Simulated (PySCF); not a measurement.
**Finite-field polarisability of Co⁺ (cobalt, charge +1)**

[Ar] 3d8, high-spin 3F determinant. Computed with PySCF 2.14 in aug-cc-pVDZ-DK (7s6p4d2f, 59 functions), with scalar relativity by spin-free X2C-1e. Frozen: [Ar]. Energy changes in a uniform field (μhartree):

```csv
axis,F (au),HF,MP2,CCSD,CCSD(T)
x,0.0055,-98.317,-130.390,-122.904,-129.505
x,0.011,-393.443,-521.936,-491.957,-518.440
y,0.0055,-98.317,-130.390,-122.904,-129.505
y,0.011,-393.443,-521.936,-491.957,-518.440
z,0.0055,-98.317,-130.390,-122.904,-129.505
z,0.011,-393.443,-521.936,-491.957,-518.440
```

(1) Derive α along x at CCSD(T) from the two fields.

(2) And the mean polarisability at each level?

A double-zeta set is small for polarisabilities.

Answers

(1) With ΔE = −αF²/2 − γF⁴/24, α = −(16 ΔE(F) − ΔE(2F))/(6F²) = 8.560 bohr³.

(2) HF 6.499, MP2 8.619, CCSD 8.124, CCSD(T) 8.560 bohr³.
